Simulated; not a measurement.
PBE against PBE0 for SiH(OH)3, multiplicity 1. Each level is taken at its own relaxed geometries (where no basis is named, def2-TZVP; correlated levels with the program's default frozen cores; DFT functionals carry a dispersion term only where D3 is named).

The structure compared is the lowest at PBE0 among those that both levels reach and that pass the checks made (modes over 15 cm⁻¹, clear bonding, no singlet with degenerate open orbitals and, where defined, T1 under 0.022 for singlets or 0.03 for open shells and <S²> within 0.1 of the pure value). Its geometry at PBE0:

```xyz
8

Si     0.3059    -0.0482    -0.1490
H      1.3581    -0.2486    -1.1636
O      0.4863     1.3263     0.7147
H     -0.0081     2.0897     0.4129
O     -1.1662     0.0882    -0.8623
H     -1.4233    -0.5873    -1.4911
O      0.4550    -1.3280     0.8496
H     -0.0075    -1.2921     1.6889
```
Charge 0, spin multiplicity 1.

```csv
quantity,PBE,PBE0,MP2,PBE − PBE0
"O[SiH](O)O (Cs) above O[SiH](O)O (C1) [another conformation, H–O–Si–O torsions 58/59/179/180° against 25/45/67/72/148/174°] (kcal/mol)",0.9,1.0,1.0,-0.1
mean O–H bond (Å),0.970,0.958,0.963,+0.011
mean O–Si bond (Å),1.653,1.635,1.641,+0.018
mean Si–H bond (Å),1.485,1.475,1.468,+0.010
highest mode (cm⁻¹),3767,3929,3886,-162
harmonic zero-point energy (kcal/mol),31.32,32.50,32.55,-1.18
```

From some starts the two end differently, for example:
- square pyramidal with the centre at the apex: PBE gives same bonds, tetrahedral with largest angles of 114° and 113° (Cs minimum); PBE0 gives same bonds, also tetrahedral but with the OH groups turned differently (C1 minimum, 0.0 kcal/mol above the structure compared). PBE0 reaches the first structure from another start.

Energy differences are electronic, without zero-point terms. The ab initio and DFT runs are restricted. MP2 started from a stationary point reached with PBE/def2-TZVP. Only some starts were tried; other isomers or loose complexes may lie lower. Modes are matched by rank, not by symmetry. 

PBE0 is itself an approximate functional, so these are differences between two approximations. Differences are taken before rounding.
Bonds are judged by distance (1.2 times the sum of covalent radii, 1.32 for bridging hydrogen, 1.5 where pieces are held stiffly; atoms across a flat four-ring of two O, N, S or halogen bridges, and doubly bridged s-block atoms, are not joined).
